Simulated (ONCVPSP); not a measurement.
cadmium (Cd) ONCV: all-electron and pseudo phase curves

cadmium (Cd), optimised norm-conserving Vanderbilt (ONCV), made with ONCVPSP 4.0.1 (PBE, scalar-relativistic). Core [Ar] 3d10, reference 4s2 4p6 4d10 5s1 (charge +1). Waves: 4s+5s: rc 1.50 bohr, ncon 3, nbas 7, qcut 7.6 1/bohr, 2 projectors; 4p: rc 1.05 bohr, ncon 4, nbas 8, qcut 7 1/bohr, 2 projectors, debl 2.5 Ha; 4d: rc 1.90 bohr, ncon 3, nbas 8, qcut 6.9 1/bohr, 3 projectors, debl 0.7 Ha. Local part: polynomial inside 0.90 bohr (lpopt 5, dvloc0 6 Ha). Core correction: none.

In the p channel the program set the typed energies aside and used -2.786, 0.250 Ha. In the d channel the program set the typed energies aside and used -0.754, 0.250, 0.950 Ha.

The phase is arctan(r·R′/R) of the radial function R(r), unwrapped; energies in Ha, scanned from -6 to 5 Ha. A pole is an energy at which the radial function vanishes at the test radius. The pseudo phase is shifted by a multiple of π to meet the all-electron one at the reference energy, and phase errors are pseudo minus all-electron; the curves can meet again beyond the range given. Levels narrower than the energy grid can be missing from the lists of poles.

**Question.** For each channel, where are the poles, and over which energies does the pseudopotential scatter like the atom?

**Answer.**

| channel | radius (bohr) | reference energy (Ha) | poles, all-electron | poles, pseudo | unbroken range about the reference energy with phases within 0.05 rad | phase error 1 Ha above the reference energy (rad) |
| --- | --- | --- | --- | --- | --- | --- |
| s | 1.52 | -0.48 | -3.82 | -3.82 | the whole range | -0.002 |
| p | 1.06 | -2.79 | 1.59 | 1.59 | the whole range | -0.000 |
| d | 1.93 | -0.75 | -0.38 | -0.38 | the whole range | +0.000 |

Phases in the s channel:

```csv
E (Ha),all-electron,pseudo
-5.96,1.169,1.169
-5.68,1.112,1.111
-5.40,1.016,1.016
-5.12,0.825,0.825
-4.84,0.318,0.317
-4.56,-0.731,-0.732
-4.28,-1.289,-1.289
-4.00,-1.498,-1.498
-3.72,-1.603,-1.603
-3.44,-1.670,-1.670
-3.16,-1.719,-1.719
-2.88,-1.760,-1.760
-2.60,-1.797,-1.797
-2.32,-1.833,-1.833
-2.04,-1.870,-1.870
-1.76,-1.910,-1.910
-1.48,-1.955,-1.955
-1.20,-2.009,-2.009
-0.92,-2.074,-2.074
-0.64,-2.156,-2.156
-0.36,-2.263,-2.263
-0.08,-2.408,-2.409
0.20,-2.607,-2.608
0.48,-2.873,-2.875
0.76,-3.193,-3.196
1.04,-3.514,-3.520
1.32,-3.784,-3.791
1.60,-3.986,-3.994
1.88,-4.132,-4.141
2.16,-4.240,-4.249
2.44,-4.321,-4.330
2.72,-4.384,-4.394
3.00,-4.433,-4.445
3.28,-4.474,-4.486
3.56,-4.508,-4.521
3.84,-4.536,-4.552
4.12,-4.561,-4.579
4.40,-4.582,-4.604
4.68,-4.601,-4.627
4.96,-4.618,-4.650
```

Timing: the ONCVPSP run behind this needed 3.4 s of wall time on one thread (processor not recorded). The command was `oncvpsp.x < Cd.dat > Cd.out`.
